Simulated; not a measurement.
Reactions of C3H9FGeO, SMILES `CC(C)[O][GeH2][F]`.

Program: an electronic-structure code. Geometries: PBE0-D4/def2-TZVP. ΔE: electronic, gas phase. CBS: MP2 limit from def2 TZ/QZ plus the TZ coupled-cluster correction, frozen cores. Functionals use def2-TZVPP. def2 core potentials past Kr. For Ga, Ge, Sn outer-core shells are correlated without core-valence functions, which leaves a few kJ/mol of doubt a bond. Scalar relativity is left out up to krypton. One conformer a species, not always the lowest. Close contacts that the SMILES don't draw, and that count in the energies: Cl···B 2.13 Å in `BC(C)Cl`.

| reaction | B2PLYP (eV) | MP2/CBS(def2) (eV) | r2SCAN-D4 (eV) | CCSD/CBS(def2) (eV) |
| --- | --- | --- | --- | --- |
| `CC(C)[O][GeH2][F]` + `[OH][Sn][SH]` → `CC(C)[O][Sn][SH]` + `[OH][GeH2][F]` | 0.02 | -0.04 | 0.00 | 0.01 |
| `CC(C)[O][GeH2][F]` + `[OH][Ge][F]` → `CC(C)[O][Ge][F]` + `[OH][GeH2][F]` | 0.04 | 0.05 | 0.04 | 0.06 |
| `CC(C)[O][GeH2][F]` + `BC(C)Cl` → `C[CH](Cl)[GeH2][F]` + `BOC(C)C` | -0.84 | -0.83 | -0.75 | -0.88 |
| `CC(C)[O][GeH2][F]` + `[CH3][GaH][SiH3]` → `[CH3][GaH][GeH2][F]` + `CC(C)O[SiH3]` | -0.64 | -0.64 | -0.60 | -0.64 |

(1) Give the CCSD(T)/CBS values in the same order. (An estimate is asked.)

Largest T1 diagnostic: 0.017, for `[OH][Sn][SH]`.

Answers

(1) Computed: -0.02, 0.05, -0.85, -0.61 eV.

Wall-clock times of runs on species here: PBE0-D4/def2-TZVP vibrational analysis (8 runs), 16 s to 4.3 min each. They ran on 2 to 4 threads of various AMD EPYC and Arm Neoverse processors (where recorded), plus one NVIDIA H100 GPU for one of the runs. Some shared hosts and GPUs; development build.
